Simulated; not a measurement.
**Nudged elastic band run: ClH5Sn**

Input:

```yaml
crystal:
  periodic: [false, false, false]
  atoms:
    - { symbol: Sn, position_ang: [0.310768, 2.0e-06, -0.149838] }
    - { symbol: H, position_ang: [0.310772, 9.0e-06, 1.566262] }
    - { symbol: H, position_ang: [1.939147, -5.0e-06, -0.680912] }
    - { symbol: H, position_ang: [-0.474334, 1.405748, -0.719245] }
    - { symbol: H, position_ang: [-0.474341, -1.405744, -0.719238] }
    - { symbol: Cl, position_ang: [-3.108924, 3.0e-06, 1.59554] }
    - { symbol: H, position_ang: [-2.108788, -1.3e-05, 2.405331] }
basis:
  gaussian: { orbitals: def2-SVP }
hamiltonian:
  xc: pbe0
  dispersion: d4
neb:
  order_check: false
  images: 5
  f_tol: 0.05
  max_iterations: 60
  final_atoms:
    - { symbol: Sn, position_ang: [-0.41689216, 5.7e-07, -0.7579154] }
    - { symbol: H, position_ang: [-0.08693561, -2.38e-06, 3.5152725] }
    - { symbol: H, position_ang: [0.92622169, -1.98e-06, 0.29485365] }
    - { symbol: H, position_ang: [-0.51705723, 1.41997426, -1.69993402] }
    - { symbol: H, position_ang: [-0.51706134, -1.41997174, -1.69993566] }
    - { symbol: Cl, position_ang: [-2.33023026, 2.54e-06, 0.62866059] }
    - { symbol: H, position_ang: [-0.66374508, -1.26e-06, 3.01689834] }
  initial_path:
    images:
      - { positions_ang: [[0.310768, 2.0e-06, -0.149838], [0.310772, 9.0e-06, 1.566262], [1.939147, -5.0e-06, -0.680912], [-0.474334, 1.405748, -0.719245], [-0.474341, -1.405744, -0.719238], [-3.108924, 3.0e-06, 1.59554], [-2.108788, -1.3e-05, 2.405331]] }
      - { positions_ang: [[0.21046985, 1.17e-06, -0.09621614], [0.19570108, 5.84e-06, 1.74436058], [1.84696124, -4.02e-06, -0.63175874], [-0.58194128, 1.4104321, -0.67470267], [-0.58194685, -1.41042924, -0.67469802], [-2.93240476, 2.66e-06, 1.33396256], [-1.76253928, -8.5e-06, 2.29695243]] }
      - { positions_ang: [[0.1101717, 3.4e-07, -0.04259427], [0.08063015, 2.68e-06, 1.92245916], [1.75477548, -3.04e-06, -0.58260549], [-0.68954855, 1.41511619, -0.63016034], [-0.68955269, -1.41511448, -0.63015804], [-2.75588553, 2.31e-06, 1.07238511], [-1.41629056, -4.0e-06, 2.18857386]] }
      - { positions_ang: [[0.00987355, -4.9e-07, 0.01102759], [-0.03444077, -4.9e-07, 2.10055774], [1.66258972, -2.06e-06, -0.53345223], [-0.79715583, 1.41980029, -0.58561801], [-0.79715854, -1.41979971, -0.58561806], [-2.57936629, 1.97e-06, 0.81080767], [-1.07004184, 5.0e-07, 2.08019529]] }
      - { positions_ang: [[-0.13238168, -1.4e-07, -0.24528674], [-0.05193905, -1.12e-06, 2.57212933], [1.41713371, -2.04e-06, -0.25735027], [-0.70378963, 1.41985828, -0.95705668], [-0.70379281, -1.41985706, -0.95705726], [-2.49632095, 2.16e-06, 0.75009198], [-0.93460959, -8.0e-08, 2.39242964]] }
      - { positions_ang: [[-0.27463692, 2.1e-07, -0.50160107], [-0.06943733, -1.75e-06, 3.04370091], [1.1716777, -2.01e-06, 0.01875169], [-0.61042343, 1.41991627, -1.32849535], [-0.61042708, -1.4199144, -1.32849646], [-2.41327561, 2.35e-06, 0.68937629], [-0.79917733, -6.7e-07, 2.70466399]] }
      - { positions_ang: [[-0.41689216, 5.7e-07, -0.7579154], [-0.08693561, -2.38e-06, 3.5152725], [0.92622169, -1.98e-06, 0.29485365], [-0.51705723, 1.41997426, -1.69993402], [-0.51706134, -1.41997174, -1.69993566], [-2.33023026, 2.54e-06, 0.62866059], [-0.66374508, -1.26e-06, 3.01689834]] }
```

Command:

```bash
$ dft run input.yaml --threads 2 --pin off --max-ram 3072MiB --backend cpu --events-out ev --progress --plain --runs-dir out
```

Output, in part (warnings, iteration lines, the closing report on the highest movable image, with atoms numbered from 0):

```
NEB end point (image 0): max|allowed force component| = 1.241e-2 eV/Å (the criterion of neb.relax_end_points is 1.000e-2)
NEB end point (image 6): max|allowed force component| = 5.275e-3 eV/Å (the criterion of neb.relax_end_points is 1.000e-2)
NEB iter   1: max|band force component| = 4.782e0 eV/Å  barrier→ = 2.3741 eV  barrier← = 2.9873 eV  Δτ_max = 0.2000 Å  (150 SCF iters)
NEB iter   2: max|band force component| = 2.114e0 eV/Å  barrier→ = 1.7139 eV  barrier← = 2.3271 eV  Δτ_max = 0.2000 Å  (129 SCF iters)
NEB iter   3: max|band force component| = 3.177e0 eV/Å  barrier→ = 1.3042 eV  barrier← = 1.9174 eV  Δτ_max = 0.1026 Å  (122 SCF iters)
NEB iter   4: max|band force component| = 8.765e-1 eV/Å  barrier→ = 1.0357 eV  barrier← = 1.6489 eV  Δτ_max = 0.2000 Å  (124 SCF iters)
NEB iter   5: max|band force component| = 5.034e-1 eV/Å  barrier→ = 0.7911 eV  barrier← = 1.4043 eV  Δτ_max = 0.1933 Å  (121 SCF iters)
NEB iter   6: max|band force component| = 3.548e0 eV/Å  barrier→ = 0.8513 eV  barrier← = 1.4645 eV  Δτ_max = 0.0951 Å  (117 SCF iters)
NEB iter   7: max|band force component| = 1.250e0 eV/Å  barrier→ = 0.8028 eV  barrier← = 1.4160 eV  Δτ_max = 0.0851 Å  (114 SCF iters)
NEB iter   8: max|band force component| = 1.272e0 eV/Å  barrier→ = 0.7887 eV  barrier← = 1.4018 eV  Δτ_max = 0.0329 Å  (106 SCF iters)
NEB iter   9: max|band force component| = 1.120e0 eV/Å  barrier→ = 0.7709 eV  barrier← = 1.3840 eV  CI = image 2  Δτ_max = 0.0438 Å  (94 SCF iters)
NEB iter  10: max|band force component| = 8.882e-1 eV/Å  barrier→ = 0.8258 eV  barrier← = 1.4390 eV  CI = image 2  Δτ_max = 0.0880 Å  (104 SCF iters)
NEB iter  11: max|band force component| = 8.421e-1 eV/Å  barrier→ = 0.9206 eV  barrier← = 1.5338 eV  CI = image 2  Δτ_max = 0.1782 Å  (109 SCF iters)
NEB iter  12: max|band force component| = 1.450e0 eV/Å  barrier→ = 1.2584 eV  barrier← = 1.8716 eV  CI = image 2  Δτ_max = 0.0892 Å  (117 SCF iters)
NEB iter  13: max|band force component| = 3.674e0 eV/Å  barrier→ = 1.2224 eV  barrier← = 1.8355 eV  CI = image 2  Δτ_max = 0.0440 Å  (110 SCF iters)
NEB iter  14: max|band force component| = 1.715e0 eV/Å  barrier→ = 1.2294 eV  barrier← = 1.8426 eV  CI = image 2  Δτ_max = 0.0878 Å  (107 SCF iters)
NEB iter  15: max|band force component| = 4.571e-1 eV/Å  barrier→ = 1.2193 eV  barrier← = 1.8324 eV  CI = image 2  Δτ_max = 0.0338 Å  (102 SCF iters)
NEB iter  16: max|band force component| = 9.262e-2 eV/Å  barrier→ = 1.2158 eV  barrier← = 1.8289 eV  CI = image 2  Δτ_max = 0.0326 Å  (101 SCF iters)
NEB iter  17: max|band force component| = 9.421e-2 eV/Å  barrier→ = 1.2152 eV  barrier← = 1.8283 eV  CI = image 2  Δτ_max = 0.0164 Å  (99 SCF iters)
NEB iter  18: max|band force component| = 1.161e-1 eV/Å  barrier→ = 1.2152 eV  barrier← = 1.8283 eV  CI = image 2  Δτ_max = 0.0082 Å  (85 SCF iters)
NEB iter  19: max|band force component| = 5.298e-2 eV/Å  barrier→ = 1.2152 eV  barrier← = 1.8283 eV  CI = image 2  Δτ_max = 0.0061 Å  (82 SCF iters)
NEB iter  20: max|band force component| = 8.092e-3 eV/Å  barrier→ = 1.2152 eV  barrier← = 1.8283 eV  CI = image 2  Δτ_max = 0.0000 Å  (190 SCF iters)
Total energy: -18425.30097762 eV, -677.1173218100 hartree
Atom 0 at    -0.191859    -0.000000    -0.128380 Å, force     0.000061    -0.000000     0.000093 eV/Å
Atom 1 at    -0.035596     0.000001     1.861315 Å, force    -0.000112    -0.000000     0.000076 eV/Å
Atom 2 at     1.536377    -0.000003    -0.026521 Å, force     0.000106     0.000000     0.000038 eV/Å
Atom 3 at    -0.690963     1.480044    -0.798027 Å, force    -0.000050     0.000284    -0.000079 eV/Å
Atom 4 at    -0.690966    -1.480044    -0.798028 Å, force    -0.000050    -0.000284    -0.000079 eV/Å
Atom 5 at    -2.559971     0.000001     1.309129 Å, force     0.000024     0.000000     0.000165 eV/Å
Atom 6 at    -0.972722     0.000001     1.878412 Å, force     0.000021    -0.000000    -0.000214 eV/Å
Dipole moment:     0.610867    -0.000000    -0.328818 e Å
```

It converged. A vibrational analysis at the climbing image gives one clearly imaginary mode, 1012i cm⁻¹: a first-order saddle point. The orbitals stay closed-shell, which can raise the energy where a bond breaks towards radicals; this wasn't checked here.

Final band (atoms are numbered from 1 in the order of the input):

```csv
image,path coordinate (Å),energy (eV),Sn1–H2 (Å),Cl6–H7 (Å),Sn1–Cl6 (Å)
0,0.00,0.00,1.72,1.29,3.84
1,0.94,0.11,1.74,1.31,3.40
2,1.88,1.22,2.00,1.69,2.77
3,2.60,0.32,2.44,2.11,2.47
4,3.32,-0.34,2.97,2.39,2.38
5,4.04,-0.58,3.61,2.68,2.37
6,4.76,-0.61,4.29,2.91,2.36
```

Run time: 2.2 min on 2 threads of Arm Neoverse V1, on a shared host, peak memory 0.14 GiB.
